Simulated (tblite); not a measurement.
All values are computed: GFN2-xTB (tblite) harmonic vibrations without scaling, gas phase. Against measured fundamentals such values can be off by several per cent, at times by over 20. Modes of hydrogen on phosphorus and silicon can be 10 to 20 % off. One conformer each. Thermal functions are those of the rigid rotor and harmonic oscillator, without mixing of conformers.

**Question.** Order these by their zero-point energy, highest first (kcal/mol).
A. `C=C[Si@H](OC)[SiH2]OC`
B. `C[SiH2]O[Si@H](O[SiH3])P`
C. `C#CCP(C)CCC`
D. `CC=C=PC(C)(C)C`
E. `C=[P@]12CC[C@H](CC1)C2`
F. `N([Si@@H]1O[SiH2]CC1)=C`

**Answer.** E (113.1), D (111.9), C (110.4), A (93.3), F (71.8), B (70.5).

```json
{"SMILES": "C=[P@]12CC[C@H](CC1)C2", "atoms": "21", "mass (u)": "128.08", "symmetry number": "1", "modes under 300 cm⁻¹": "4", "ZPE (kcal/mol)": "113.1", "S translation (cal/(mol K))": "38.5", "S rotation": "27.0", "S vibration": "9.7", "S": "75.2", "Cp": "23.6"}
{"SMILES": "CC=C=PC(C)(C)C", "atoms": "21", "mass (u)": "128.08", "symmetry number": "1", "modes under 300 cm⁻¹": "10", "ZPE (kcal/mol)": "111.9", "S translation (cal/(mol K))": "38.5", "S rotation": "28.0", "S vibration": "22.9", "S": "89.4", "Cp": "32.3"}
{"SMILES": "C#CCP(C)CCC", "atoms": "21", "mass (u)": "128.08", "symmetry number": "1", "modes under 300 cm⁻¹": "10", "ZPE (kcal/mol)": "110.4", "S translation (cal/(mol K))": "38.5", "S rotation": "28.1", "S vibration": "24.1", "S": "90.7", "Cp": "32.2"}
{"SMILES": "C=C[Si@H](OC)[SiH2]OC", "atoms": "20", "mass (u)": "148.04", "symmetry number": "1", "modes under 300 cm⁻¹": "12", "ZPE (kcal/mol)": "93.3", "S translation (cal/(mol K))": "38.9", "S rotation": "28.9", "S vibration": "33.7", "S": "101.5", "Cp": "36.5"}
{"SMILES": "C=N[Si@H]1CC[SiH2]O1", "atoms": "16", "mass (u)": "131.02", "symmetry number": "1", "modes under 300 cm⁻¹": "6", "ZPE (kcal/mol)": "71.8", "S translation (cal/(mol K))": "38.6", "S rotation": "27.4", "S vibration": "15.2", "S": "81.1", "Cp": "26.3"}
{"SMILES": "C[SiH2]O[Si@@H](P)O[SiH3]", "atoms": "18", "mass (u)": "169.98", "symmetry number": "1", "modes under 300 cm⁻¹": "11", "ZPE (kcal/mol)": "70.5", "S translation (cal/(mol K))": "39.3", "S rotation": "29.2", "S vibration": "36.1", "S": "104.6", "Cp": "37.6"}
```

Entropies and Cp are for 200 K and 1 bar.

Time and hardware: 6 timed runs behind this (GFN2-xTB harmonic vibrations; inputs of 16 to 21 atoms) needed 0.7 to 1.6 s of wall time each (median 1.2 s), on one thread of various Arm Neoverse processors. The hosts were shared with other jobs.
